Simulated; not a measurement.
Total energies of trans-PdBr2(PMe3)2 (C6H18Br2P2Pd) from the program at PBE-D4/def2-SVP, gas phase (1 Eh = 27.2114 eV = 2625.5 kJ/mol). The reference geometry is relaxed at PBE-D4/def2-SVP.

```csv
state,geometry,energy (Eh)
charge 0 singlet,reference,-6196.18912
charge 1 doublet,reference,-6195.91767
charge -1 doublet,reference,-6196.19879
charge 0 triplet,relaxed at PBE-D4/def2-SVP,-6196.12805
free Pd atom (singlet),–,-127.84750
free Br atom (doublet),–,-2573.40726
free P atom (quartet),–,-340.98790
free C atom (triplet),–,-37.75124
free H atom (doublet),–,-0.49863
```

In the def2 sets Pd takes a core potential; there is no spin–orbit coupling.

Work out the vertical ionisation energy to the doublet.

E(charge 1 doublet) − E(charge 0 singlet) = -6195.91767 − (-6196.18912) = 0.27145 Eh = 7.39 eV. For comparison, −ε of the highest occupied level is 4.82 eV at this level, 2.57 eV less.

Work out the vertical electron affinity, to the doublet.

E(charge 0 singlet) − E(charge -1 doublet) = -6196.18912 − (-6196.19879) = 0.00967 Eh = 0.26 eV. The basis lacks diffuse functions, which makes affinities too small.

Give the fundamental gap IE − EA, the Mulliken electronegativity (IE + EA)/2 and the hardness (IE − EA)/2.

From the values in Eh: IE − EA = 0.27145 − 0.00967 = 0.26178 Eh = 7.12 eV; (IE + EA)/2 = 3.82 eV; (IE − EA)/2 = 3.56 eV. The HOMO–LUMO gap of the same run is 2.33 eV, 4.79 eV smaller than the fundamental gap.

Which of the charge 0 states is lowest, and how far above it are the others?

The singlet. triplet: -6196.12805 − (-6196.18912) = 0.06107 Eh = 160.3 kJ/mol.

What is the binding energy per atom against free atoms?

Atoms: 1 × (-127.84750) + 2 × (-2573.40726) + 2 × (-340.98790) + 6 × (-37.75124) + 18 × (-0.49863) = -6192.12060 Eh. Binding: -6192.12060 − (-6196.18912) = 4.06852 Eh = 110.71 eV, or 3.82 eV for each of 29 atoms (no zero-point energy, no counterpoise term).

At PBE-D4/def2-SVP the gap within one spin of the charge 1 doublet nearly closes, so an electron or hole may be smeared out by delocalisation error. At PBE-D4/def2-SVP the highest occupied level of the charge -1 doublet lies above zero (up to 2.05 eV). By energy differences its removal costs 0.26 eV (vertical, to the charge 0 singlet, at PBE-D4/def2-SVP); self-interaction error and the lack of diffuse functions both raise the level.

Timing: 4 timed runs behind this (PBE-D4/def2-SVP single point; inputs of 29 atoms) needed 11 to 56 s of wall time each, on 6 threads of Intel Xeon at 2.5 GHz. Launch command: `dft run in.yaml --threads 6 --pin off --events-out ev --progress --plain --max-ram 7833MiB`. The hosts were shared with other jobs. The program was a development build.
